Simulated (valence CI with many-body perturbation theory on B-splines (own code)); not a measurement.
## Og CVI: E2, M1, M2 decay

Method: relativistic CI+MBPT: three valence electrons over a frozen Dirac-Fock core [Ne], a basis of 11 s, 11 p, 9 d, 7 f, 5 g, 2 h, 1 i functions for each j, with the one-electron correlation potential Σ1 (screened to all orders), the two-electron term Σ2, the three-electron term Σ3, Breit, model QED; selected single and double excitations, second order for the rest (own B-spline code, finite nucleus).

The last digits are not significant, and no measured levels were compared; by estimate large intervals hold to a few tenths of a per cent, small ones and those within an open d or f shell to about a per cent. The start configuration was taken from a lighter ion of the sequence.

Lines 1 to 29 of 29 in falling wavelength, among levels below 765.62 Ry, chosen from the decays that carry over 1 % of a level's rate. Wavelengths and rates use the calculated energies. Electric multipoles are in the length gauge, E1 and E2 with the static RPA response of the core. Weak lines are less certain than strong ones. Lines between different terms over intervals too small for the method are left out, as are lines whose strength nearly cancels. The highest levels of a list are the least certain.

Levels are named by their leading jj configuration (3d3/2^4 stands for four electrons in 3d with j = 3/2), which in mixed levels can hold well under half, so a name can repeat and another be missing. Letters in brackets count levels of one name in rising energy.

| λ vac (nm) | Upper | Lower | Type | A (s⁻¹) | Branch % |
| --- | --- | --- | --- | --- | --- |
| 0.3066 | (3s 3p3/2 3d5/2) J=9/2 | (3s 3p1/2 3d5/2) J=5/2 [b] | E2 | 4.73e+09 | 1.4 |
| 0.3050 | (3s 3p1/2 3p3/2) J=3/2 [a] | (3s 3p1/2^2) J=1/2 | M1 | 2.66e+11 | 6.4 |
| 0.3050 | (3s 3p3/2 3d5/2) J=9/2 | (3s 3p1/2 3d5/2) J=7/2 | M1 | 2.52e+11 | 73.7 |
| 0.3050 | (3s 3p3/2 3d5/2) J=9/2 | (3s 3p1/2 3d5/2) J=7/2 | E2 | 2.70e+10 | 7.9 |
| 0.3028 | (3s 3p3/2 3d5/2) J=9/2 | (3s 3p1/2 3d5/2) J=5/2 [a] | E2 | 5.17e+10 | 15.1 |
| 0.3026 | (3s 3p3/2 3d5/2) J=7/2 [a] | (3s 3p1/2 3d5/2) J=5/2 [b] | M1 | 1.59e+11 | 1.5 |
| 0.3025 | (3s 3p1/2 3p3/2) J=5/2 | (3s 3p1/2^2) J=1/2 | E2 | 6.84e+10 | 67.2 |
| 0.3003 | (3s^2 3p3/2) J=3/2 | (3s^2 3p1/2) J=1/2 | M1 | 2.51e+11 | 40.3 |
| 0.3003 | (3s^2 3p3/2) J=3/2 | (3s^2 3p1/2) J=1/2 | E2 | 8.19e+10 | 13.2 |
| 0.2804 | (3s 3p1/2 3p3/2) J=5/2 | (3s^2 3p1/2) J=1/2 | M2 | 3.23e+09 | 3.2 |
| 0.2583 | (3p1/2 3d3/2 3d5/2) J=7/2 | (3s 3p1/2 3d5/2) J=7/2 | E2 | 6.47e+10 | 1.1 |
| 0.2583 | (3s 3p1/2 3d3/2) J=5/2 | (3s^2 3p1/2) J=1/2 | E2 | 1.24e+11 | 68.6 |
| 0.2582 | (3p1/2 3d3/2 3d5/2) J=9/2 | (3s 3p1/2 3d5/2) J=5/2 [b] | E2 | 9.34e+10 | 2.0 |
| 0.2571 | (3p1/2 3d3/2 3d5/2) J=9/2 | (3s 3p1/2 3d5/2) J=7/2 | E2 | 5.83e+10 | 1.2 |
| 0.2564 | (3p1/2^2 3d3/2) J=3/2 | (3s 3p1/2^2) J=1/2 | E2 | 1.84e+11 | 25.4 |
| 0.2558 | (3p1/2 3d3/2 3d5/2) J=3/2 | (3s 3p1/2 3d5/2) J=5/2 [a] | E2 | 1.18e+11 | 1.3 |
| 0.2554 | (3p1/2 3d3/2 3d5/2) J=1/2 | (3s 3p1/2 3d5/2) J=5/2 [a] | E2 | 1.38e+11 | 2.5 |
| 0.2247 | (3s 3p3/2 3d5/2) J=7/2 [a] | (3s^2 3p3/2) J=3/2 | E2 | 2.21e+11 | 2.1 |
| 0.2243 | (3p1/2 3d3/2 3d5/2) J=7/2 | (3s 3p1/2 3d3/2) J=5/2 | E2 | 2.40e+11 | 4.1 |
| 0.2242 | (3s 3p3/2 3d5/2) J=3/2 [a] | (3s^2 3p3/2) J=3/2 | E2 | 4.70e+11 | 1.2 |
| 0.2234 | (3s 3p1/2 3d5/2) J=5/2 [b] | (3s^2 3p1/2) J=1/2 | E2 | 4.26e+11 | 8.9 |
| 0.2234 | (3p1/2 3d3/2 3d5/2) J=9/2 | (3s 3p1/2 3d3/2) J=5/2 | E2 | 3.53e+11 | 7.4 |
| 0.2233 | (3s 3p1/2 3d5/2) J=3/2 | (3s^2 3p1/2) J=1/2 | E2 | 4.61e+11 | 5.5 |
| 0.2228 | (3p1/2^2 3d5/2) J=5/2 | (3s 3p1/2^2) J=1/2 | E2 | 3.67e+11 | 7.8 |
| 0.2228 | (3p1/2 3d3/2 3d5/2) J=1/2 | (3p1/2^2 3p3/2) J=3/2 | E2 | 1.01e+11 | 1.8 |
| 0.2227 | (3p1/2 3d3/2 3d5/2) J=7/2 | (3s 3p1/2 3d3/2) J=3/2 [a] | E2 | 9.36e+10 | 1.6 |
| 0.2224 | (3p1/2 3d3/2 3d5/2) J=5/2 [a] | (3s 3p1/2 3d3/2) J=3/2 [a] | E2 | 1.77e+11 | 1.3 |
| 0.2220 | (3p1/2 3d3/2 3d5/2) J=3/2 | (3s 3p1/2 3d3/2) J=3/2 [a] | E2 | 2.40e+11 | 2.7 |
| 0.2217 | (3p1/2 3d3/2 3d5/2) J=1/2 | (3s 3p1/2 3d3/2) J=3/2 [a] | E2 | 2.63e+11 | 4.8 |

The calculation behind this took 1.8 min on one thread of Arm Neoverse V1. The host was shared, so the time is rough.
